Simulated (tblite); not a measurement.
C₇H₁₄BNO.
SMILES with atom numbers: `[CH3:1][B:2]([CH3:3])[N:4]1[CH2:5][CH:6]([C:7]([CH3:8])=[O:9])[CH2:10]1` (hydrogens: H11, H12, H13 on C1; H14, H15, H16 on C3; H17, H18 on C5; H19 on C6; H20, H21, H22 on C8; H23, H24 on C10)

Cartesian coordinates in Å at the GFN2-xTB level; atoms count from 1:
```xyz
24
C7H14BNO angstrom
C      2.926   -1.215    0.358
B      1.996    0.012   -0.036
C      2.614    1.368   -0.595
N      0.628   -0.075    0.123
C     -0.275   -1.106    0.619
C     -1.465   -0.153    0.442
C     -2.540   -0.594   -0.526
C     -3.668    0.396   -0.674
O     -2.490   -1.632   -1.133
C     -0.455    0.857   -0.146
H      3.760   -0.898    0.981
H      2.398   -2.004    0.887
H      3.364   -1.660   -0.534
H      3.591    1.224   -1.049
H      1.974    1.846   -1.334
H      2.745    2.085    0.215
H     -0.332   -1.985   -0.029
H     -0.071   -1.421    1.645
H     -1.921    0.186    1.372
H     -4.216    0.457    0.264
H     -3.271    1.383   -0.896
H     -4.344    0.080   -1.463
H     -0.372    1.804    0.394
H     -0.590    1.065   -1.212
```

Level: GFN2-xTB in tblite, geometry and Hessian alike; calculated harmonic values, unscaled, isolated species. Against measured fundamentals such values can be off by several per cent, at times by over 20. One conformer, not necessarily the lowest. The optimisation stopped once no atom felt more than 0.01 eV/Å.

Lowest wavenumbers of the output (negative numbers stand for imaginary wavenumbers):
```
mode    cm-1
  1     -23.3
  2      34.6
  3      41.2
  4      57.3
  5      88.8
  6      96.1
  7     146.5
  8     196.3
  9     209.6
 10     250.9
```

Problem. Is this structure a minimum?

Solution. Not by this Hessian. 1 mode is imaginary beyond 20i (23i cm⁻¹), so at this level the point lies at or near a first-order saddle. The curvature is small, so loose convergence or finite differences may be the whole cause.

Problem. Which atoms move in the imaginary mode?

Solution. 23i: H16 (methyl hydrogen) 27 %, H15 (methyl hydrogen) 19 %, H14 (methyl hydrogen) 17 %, H13 (methyl hydrogen) 13 %. These are shares of the mass-weighted motion.

Problem. What is the remedy?

Solution. Step along that mode in both directions, optimise again with tighter thresholds and repeat the frequencies. The zero-point energy of this point (126.3 kcal/mol) counts the 65 real modes alone, and thermal corrections from it aren't those of a minimum.

Hardware: an Arm Neoverse V2 with one thread, no GPU, shared host with 32 logical CPUs at a one-minute load of 28. Cost: 0.92 s wall. The figure is for the frequency step alone.
